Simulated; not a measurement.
Species: Au+. Configuration: [Xe] 4f14 5d10.

Method: scalar-relativistic Kohn-Sham, BLYP, spin-polarised, spherical densities, finite nucleus; Fermi nuclear charge, rms radius 5.4371 fm; computed with a radial shooting solver on a logarithmic mesh with Libxc functionals.

Energy parts (hartree):
part                       energy
total                 -19008.2814
kinetic                21256.3838
electron-nucleus      -47262.2913
Hartree                 7360.6261
exchange-correlation    -363.0001

Orbitals (lengths in bohr, moments of r in powers of bohr; <r^-3> diverges for s and p1/2):
| orbital | occ. | eigenvalue (hartree) | <r^4> | <r^-3> | <r> |
|---|---|---|---|---|---|
| 1s | 2 | -2967.792 | 4.248e-07 | - | 0.01687 |
| 2s | 2 | -523.9326 | 0.00006226 | - | 0.07113 |
| 2p | 6 | -453.1569 | 0.00005050 | 25490 | 0.06424 |
| 3s | 2 | -123.8924 | 0.002251 | - | 0.1839 |
| 3p | 6 | -103.3535 | 0.002474 | 5829 | 0.1851 |
| 3d | 10 | -81.36623 | 0.001901 | 724.2 | 0.1677 |
| 4s | 2 | -27.12229 | 0.05050 | - | 0.4071 |
| 4p | 6 | -20.38462 | 0.06754 | 1403 | 0.4336 |
| 4d | 10 | -12.28363 | 0.09358 | 152.4 | 0.4584 |
| 4f | 14 | -3.29053 | 0.1877 | 29.38 | 0.4988 |
| 5s | 2 | -4.29331 | 1.355 | - | 0.9270 |
| 5p | 6 | -2.50955 | 2.589 | 236.3 | 1.073 |
| 5d | 10 | -0.56033 | 17.36 | 13.30 | 1.581 |

The highest occupied level is 5d at -15.247 eV. Summed over all electrons, <r^2> = 48.62 bohr^2, which gives a Langevin (diamagnetic) susceptibility term of -38.5 x 10^-6 cm^3/mol. The electron density at the nucleus is 2.303e+06 e/bohr^3 (large components only).

The run behind this needed 0.24 s of wall time on one thread (processor not recorded).
